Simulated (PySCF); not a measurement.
Species: C4H8N2SSi.
Atom-mapped SMILES: `[CH3:1][c:2]1[cH:3][n:4]([SiH2:5][SH:6])[cH:7][n:8]1`

Cartesian coordinates in Å at the GFN2-xTB level; atoms count from 1:
```
atom  x, y, z in Å
C1    -2.7477    0.6924   -0.0667
C2    -1.3843    0.1465   -0.2914
C3    -0.3109    0.1351    0.5449
N4     0.7287   -0.4764   -0.1275
Si5    2.3339   -0.7999    0.4725
S6     3.0480    0.9821    1.4270
C7     0.2029   -0.8059   -1.3452
N8    -1.0325   -0.4517   -1.4757
H9    -2.9388    1.5156   -0.7534
H10   -3.4918   -0.0785   -0.2559
H11   -2.8457    1.0477    0.9558
H12   -0.1882    0.4984    1.5448
H13    3.1327   -1.1196   -0.7008
H14    2.2925   -1.8189    1.5080
H15    2.4116    1.8458    0.6481
H16    0.7821   -1.3038   -2.0959
```

Definitions: NICS(0) = −σiso at the ring centroid; NICS(1) = −σiso and NICS(1)zz = −σzz at ±1 Å along the ring normal z. Level: GIAO PBE0/pcSseg-1 (PySCF, non-relativistic, gas phase) on the GFN2-xTB geometry, one conformer.

Ring bond lengths (Å), with Mayer bond orders in brackets: C2–C3 1.361 (1.55), C3–N4 1.381 (1.07), N4–C7 1.367 (1.13), C7–N8 1.292 (1.68), N8–C2 1.373 (1.29).

Problem. What do the NICS probes read (ppm)?

Solution. 
| ring | type | NICS(0) | NICS(1), two faces | NICS(1)zz, two faces | rms pucker (Å) | centre to ring atoms, mean (Å) |
| --- | --- | --- | --- | --- | --- | --- |
| C2–C3–N4–C7–N8 | 5-membered ring with 2 N; formal bonds all aromatic | -11.3 | -10.6 / -10.8 | -28.0 / -27.9 | 0.00 | 1.15 |

Problem. What do they say, and how far can they be read as aromaticity?

Solution. 
- C2–C3–N4–C7–N8: mean NICS(1)zz -28.0 ppm, shielded, aromatic by this magnetic criterion (flat ring, no four-coordinate atom).

Problem. What does the geometric index give? Use HOMA with the parameters of Krygowski (1993).

Solution. 
- C2–C3–N4–C7–N8: HOMA 0.84; the largest term is that of C3–N4, α(R − Ropt)² = 0.21. The geometric and the magnetic index point the same way.

Problem. What field does 7.05 T along the ring normal induce along that normal at the first NICS(1) probe listed for ring C2–C3–N4–C7–N8, 1 Å off the ring?

Solution. NICSzz × B0 = -28.0 ppm × 7.05 T = -197 μT, against the applied field.

Problem. What are the shieldings of the ring atoms and their hydrogens in the same run (means over atoms taken as equivalent)?

Solution. 
| atoms | environment | σ isotropic (ppm) |
| --- | --- | --- |
| C2 | substituted aromatic carbon | 37.4 |
| C3 | aromatic CH next to a ring nitrogen | 66.3 |
| N4 | pyrrole-type nitrogen | 84.0 |
| C7 | aromatic CH next to a ring nitrogen | 43.5 |
| N8 | pyridine-type nitrogen | -47.2 |
| H12 | aromatic hydrogen | 24.86 |
| H16 | aromatic hydrogen | 24.49 |

The run took 33 s of wall time on one thread, Arm Neoverse V2 (aarch64), no GPU, shared host with 96 logical CPUs at a one-minute load of 52, and the process peaked at 0.84 GiB of memory. This is the whole shielding run at PBE0/pcSseg-1, SCF included.
